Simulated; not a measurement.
# Molecular dynamics of BClFH$_{2}$N

input.yaml

```yaml
crystal:
  periodic: [false, false, false]
  atoms:
    - { symbol: B, position_ang: [0.054966, -0.047391, -0.068118] }
    - { symbol: F, position_ang: [-0.019751, -0.580208, 1.137423] }
    - { symbol: "N", position_ang: [1.260728, -0.00106, -0.744565] }
    - { symbol: H, position_ang: [2.105914, -0.367354, -0.343943] }
    - { symbol: H, position_ang: [1.357978, 0.394845, -1.66048] }
    - { symbol: Cl, position_ang: [-1.425735, 0.601168, -0.785317] }
basis:
  gaussian: { orbitals: def2-SVP }
hamiltonian:
  xc: { name: BHLYP }
  dispersion: d4
md:
  timestep: 1.0
  n_steps: 250
  ensemble: nve
  temperature: 300.0
  initial_velocities: maxwell_boltzmann
  seed: 61405
  masses: [{ species: H, mass: 10.0 }]
```

Run as:

```bash
$ dft run input.yaml --threads 1 --pin off --max-ram 2048MiB --backend cpu --events-out ev --progress --plain --runs-dir out
```

It starts from a relaxed structure.

Output, in part (one step line in 9, the closing report, with atoms numbered from 0):

```
md step     0: t =     0.00 fs  T =   300.0 K  F+E_penalty+E_count = -17432.93885224 eV  E_kin = 0.155112 eV  conserved = -17432.78374024 eV  (26 SCF iters)
md step     9: t =     9.00 fs  T =   155.0 K  F+E_penalty+E_count = -17432.86334339 eV  E_kin = 0.080138 eV  conserved = -17432.78320583 eV  (25 SCF iters)
md step    18: t =    18.00 fs  T =    96.4 K  F+E_penalty+E_count = -17432.83295457 eV  E_kin = 0.049820 eV  conserved = -17432.78313472 eV  (25 SCF iters)
md step    27: t =    27.00 fs  T =   141.1 K  F+E_penalty+E_count = -17432.85610830 eV  E_kin = 0.072951 eV  conserved = -17432.78315714 eV  (25 SCF iters)
md step    36: t =    36.00 fs  T =   133.8 K  F+E_penalty+E_count = -17432.85191757 eV  E_kin = 0.069167 eV  conserved = -17432.78275051 eV  (26 SCF iters)
md step    45: t =    45.00 fs  T =   150.6 K  F+E_penalty+E_count = -17432.86086407 eV  E_kin = 0.077876 eV  conserved = -17432.78298794 eV  (33 SCF iters)
md step    54: t =    54.00 fs  T =    56.0 K  F+E_penalty+E_count = -17432.81162492 eV  E_kin = 0.028948 eV  conserved = -17432.78267720 eV  (24 SCF iters)
md step    63: t =    63.00 fs  T =   115.8 K  F+E_penalty+E_count = -17432.84273731 eV  E_kin = 0.059867 eV  conserved = -17432.78287025 eV  (25 SCF iters)
md step    72: t =    72.00 fs  T =   245.7 K  F+E_penalty+E_count = -17432.91054515 eV  E_kin = 0.127016 eV  conserved = -17432.78352924 eV  (33 SCF iters)
md step    81: t =    81.00 fs  T =   160.9 K  F+E_penalty+E_count = -17432.86659615 eV  E_kin = 0.083211 eV  conserved = -17432.78338515 eV  (33 SCF iters)
md step    90: t =    90.00 fs  T =   147.2 K  F+E_penalty+E_count = -17432.85955483 eV  E_kin = 0.076086 eV  conserved = -17432.78346839 eV  (33 SCF iters)
md step    99: t =    99.00 fs  T =   188.4 K  F+E_penalty+E_count = -17432.88082961 eV  E_kin = 0.097411 eV  conserved = -17432.78341831 eV  (27 SCF iters)
md step   108: t =   108.00 fs  T =   191.5 K  F+E_penalty+E_count = -17432.88219325 eV  E_kin = 0.099001 eV  conserved = -17432.78319228 eV  (25 SCF iters)
md step   117: t =   117.00 fs  T =   152.4 K  F+E_penalty+E_count = -17432.86199831 eV  E_kin = 0.078808 eV  conserved = -17432.78319004 eV  (25 SCF iters)
md step   126: t =   126.00 fs  T =    36.0 K  F+E_penalty+E_count = -17432.80125599 eV  E_kin = 0.018596 eV  conserved = -17432.78266013 eV  (23 SCF iters)
md step   135: t =   135.00 fs  T =    82.7 K  F+E_penalty+E_count = -17432.82528038 eV  E_kin = 0.042772 eV  conserved = -17432.78250791 eV  (25 SCF iters)
md step   144: t =   144.00 fs  T =   197.6 K  F+E_penalty+E_count = -17432.88511161 eV  E_kin = 0.102155 eV  conserved = -17432.78295697 eV  (32 SCF iters)
md step   153: t =   153.00 fs  T =   125.3 K  F+E_penalty+E_count = -17432.84777260 eV  E_kin = 0.064782 eV  conserved = -17432.78299090 eV  (25 SCF iters)
md step   162: t =   162.00 fs  T =   130.9 K  F+E_penalty+E_count = -17432.85115798 eV  E_kin = 0.067678 eV  conserved = -17432.78347978 eV  (33 SCF iters)
md step   171: t =   171.00 fs  T =   206.9 K  F+E_penalty+E_count = -17432.89070197 eV  E_kin = 0.106998 eV  conserved = -17432.78370442 eV  (33 SCF iters)
md step   180: t =   180.00 fs  T =   210.9 K  F+E_penalty+E_count = -17432.89247445 eV  E_kin = 0.109069 eV  conserved = -17432.78340500 eV  (25 SCF iters)
md step   189: t =   189.00 fs  T =   204.0 K  F+E_penalty+E_count = -17432.88909045 eV  E_kin = 0.105478 eV  conserved = -17432.78361291 eV  (32 SCF iters)
md step   198: t =   198.00 fs  T =   103.4 K  F+E_penalty+E_count = -17432.83671624 eV  E_kin = 0.053465 eV  conserved = -17432.78325101 eV  (25 SCF iters)
md step   207: t =   207.00 fs  T =   108.8 K  F+E_penalty+E_count = -17432.83914451 eV  E_kin = 0.056278 eV  conserved = -17432.78286660 eV  (23 SCF iters)
md step   216: t =   216.00 fs  T =   178.8 K  F+E_penalty+E_count = -17432.87535912 eV  E_kin = 0.092424 eV  conserved = -17432.78293511 eV  (25 SCF iters)
md step   225: t =   225.00 fs  T =    70.9 K  F+E_penalty+E_count = -17432.81918442 eV  E_kin = 0.036660 eV  conserved = -17432.78252443 eV  (25 SCF iters)
md step   234: t =   234.00 fs  T =    56.2 K  F+E_penalty+E_count = -17432.81176337 eV  E_kin = 0.029041 eV  conserved = -17432.78272286 eV  (24 SCF iters)
md step   243: t =   243.00 fs  T =   181.6 K  F+E_penalty+E_count = -17432.87713661 eV  E_kin = 0.093874 eV  conserved = -17432.78326245 eV  (25 SCF iters)
md step   250: t =   250.00 fs  T =   248.8 K  F+E_penalty+E_count = -17432.91230389 eV  E_kin = 0.128657 eV  conserved = -17432.78364668 eV  (27 SCF iters)
Total energy: -17432.91242878 eV, -640.6477153052 hartree
Atom 0 at     0.080245    -0.064307    -0.064961 Å, force    -1.224496     0.440006    -0.029083 eV/Å
Atom 1 at    -0.023126    -0.573018     1.141615 Å, force     0.102643    -0.177613     0.166094 eV/Å
Atom 2 at     1.269549    -0.004141    -0.738249 Å, force    -0.090318     0.089407    -0.252735 eV/Å
Atom 3 at     2.108117    -0.377611    -0.360862 Å, force     0.545236    -0.188248     0.196054 eV/Å
Atom 4 at     1.339274     0.411963    -1.641646 Å, force     0.108756     0.074041    -0.272556 eV/Å
Atom 5 at    -1.430465     0.601755    -0.791562 Å, force     0.558180    -0.237594     0.192225 eV/Å
Dipole moment:     0.595267    -0.015106    -0.268400 e Å
```

The run went to its last step. The conserved energy stayed within 0.22 meV per atom of its start (net change 0.015 meV per atom), so the integration is sound. Over the second half the temperature averaged 0.49 of the 300 K drawn at the start: a run that starts near a minimum puts about half its kinetic energy into the potential. A run of 0.25 ps of so small a system gives no equilibrium averages.

The same pairs are bonded in the first frame and the last. Pairs count as bonded within 1.25 times the sum of covalent radii (0.12 Å more for H–H).

Last frame:

```xyz
6
Properties=species:S:1:pos:R:3
B 0.080 -0.064 -0.065
F -0.023 -0.573 1.142
N 1.270 -0.004 -0.738
H 2.108 -0.378 -0.361
H 1.339 0.412 -1.642
Cl -1.431 0.602 -0.792
```

Run time: 7.6 min on 1 thread of Intel(R) Xeon(R) CPU @ 2.60GHz (Ice Lake) (shared host), peak memory 0.15 GiB.
